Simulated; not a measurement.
Geometry optimisation, DFT PBEsol, scalar-relativistic, plane waves, PAW.

input.yaml

```yaml
crystal:
  lattice:
    - [5.048742, 0.0, 0.0]
    - [2.524371, 4.372339, 0.0]
    - [0.0, 0.0, 17.776426]
  atoms:
    - { symbol: H, position: [0.1666667, 0.1666667, 0.0562543] }
    - { symbol: H, position: [0.6666667, 0.1666667, 0.0562543] }
    - { symbol: H, position: [0.1666667, 0.6666667, 0.0562543] }
    - { symbol: H, position: [0.6666667, 0.6666667, 0.0562543] }
    - { symbol: C, position: [0.1666667, 0.1666667, 0.118134] }
    - { symbol: C, position: [0.6666667, 0.1666667, 0.118134] }
    - { symbol: C, position: [0.1666667, 0.6666667, 0.118134] }
    - { symbol: C, position: [0.6666667, 0.6666667, 0.118134] }
    - { symbol: C, position: [-0.1666667, 0.3333333, 0.147121] }
    - { symbol: C, position: [0.3333333, 0.3333333, 0.147121] }
    - { symbol: C, position: [-0.1666667, 0.8333333, 0.147121] }
    - { symbol: C, position: [0.3333333, 0.8333333, 0.147121] }
    - { symbol: C, position: [-0.1666667, 0.3333333, 0.234082] }
    - { symbol: C, position: [0.3333333, 0.3333333, 0.234082] }
    - { symbol: C, position: [-0.1666667, 0.8333333, 0.234082] }
    - { symbol: C, position: [0.3333333, 0.8333333, 0.234082] }
    - { symbol: C, position: [0.0, 0.0, 0.2630689] }
    - { symbol: C, position: [0.5, 0.0, 0.2630689] }
    - { symbol: C, position: [0.0, 0.5, 0.2630689] }
    - { symbol: C, position: [0.5, 0.5, 0.2630689] }
    - { symbol: H, position: [0.0, 0.5, 0.3249487] }
    - { symbol: H, position: [0.5, 0.5, 0.3249487] }
    - { symbol: Si, position: [0.2587689, 0.5192969, 0.3733273] }
    - { symbol: F, position: [0.5181965, 0.5035951, 0.4269939] }
    - { symbol: F, position: [-0.0006586, 0.5349987, 0.4269939] }
basis:
  ecutwfc: 420.0
kpoints:
  mp_grid: { grid: [2, 2, 1] }
hamiltonian:
  xc: pbesol
  pseudopotentials: { kind: paw, paw: { folder: soft_1 } }
scf:
  occupations: { method: fermi_dirac, width: 0.02 }
  lower_state_search: "off"
relax:
  f_tol: 0.08
  max_steps: 25
  adjacent_minimum: "off"
  constraints: [{ sites: [0, 1, 2, 3, 4, 5, 6, 7, 8, 9, 10, 11] }]
```

Run as:

```bash
$ dft run input.yaml --threads 1 --pin off --max-ram 3072MiB --backend cpu --events-out ev --progress --plain --runs-dir out
```

Question: Where does it end, and by what steps?

Answer: It did not converge within its limit. Limits of this set-up: coarse k mesh, thin slab, slab without dipole correction, no dispersion correction for a molecule that may bind weakly, PAW files made for another functional. After 24 steps the energy has fallen by 5.913 eV; F25 moved furthest, 3.04 Å. Parted: H21–Si23 (1.61 → 2.28 Å), H22–Si23 (1.45 → 2.33 Å). Joined: C17–Si23 (2.88 → 1.90 Å), C18–Si23 (3.00 → 2.20 Å).

```tsv
step	energy less start (eV)	largest force component (eV/Å)	accepted
0	0.0000	4.398	yes
1	-1.1690	1.580	yes
2	-1.6503	0.898	yes
3	-1.9204	0.681	yes
4	-2.1408	0.467	yes
5	-2.3312	0.592	yes
6	-2.5179	0.807	yes
7	-2.6942	0.998	yes
8	-2.8263	1.169	yes
9	-2.9559	0.508	yes
10	-3.1044	0.476	yes
11	-3.2733	0.614	yes
12	-3.4766	0.706	yes
13	-3.7171	0.747	yes
14	-3.9929	0.688	yes
15	-4.2680	0.712	yes
16	-4.5667	0.573	yes
17	-4.7620	0.554	yes
18	-4.9242	0.507	yes
19	-5.0840	0.666	yes
20	-5.2514	0.580	yes
21	-5.4213	0.721	yes
22	-5.5927	0.647	yes
23	-5.7584	0.688	yes
24	-5.9127	0.681	yes
```

```xyz
25
Lattice="5.0487 0.0000 0.0000 2.5244 4.3723 0.0000 0.0000 0.0000 17.7764" Properties=species:S:1:pos:R:3
H 1.262 0.729 1.000
H 3.787 0.729 1.000
H 2.524 2.915 1.000
H 5.049 2.915 1.000
C 1.262 0.729 2.100
C 3.787 0.729 2.100
C 2.524 2.915 2.100
C 5.049 2.915 2.100
C 0.000 1.457 2.615
C 2.524 1.457 2.615
C 1.262 3.644 2.615
C 3.787 3.644 2.615
C -0.009 1.433 4.163
C 2.493 1.441 4.168
C 1.228 3.648 4.240
C 3.765 3.609 4.126
C 0.004 -0.040 4.665
C 2.438 0.002 4.691
C 1.241 2.183 4.649
C 3.767 2.148 4.625
H 1.259 2.169 5.771
H 3.778 2.109 5.729
Si 3.472 4.345 6.310
F 3.850 3.175 7.349
F 2.495 5.138 7.340
```

Time of the run: 2.7 min on 1 thread of Arm Neoverse V1, on a shared host, peak memory 0.55 GiB.
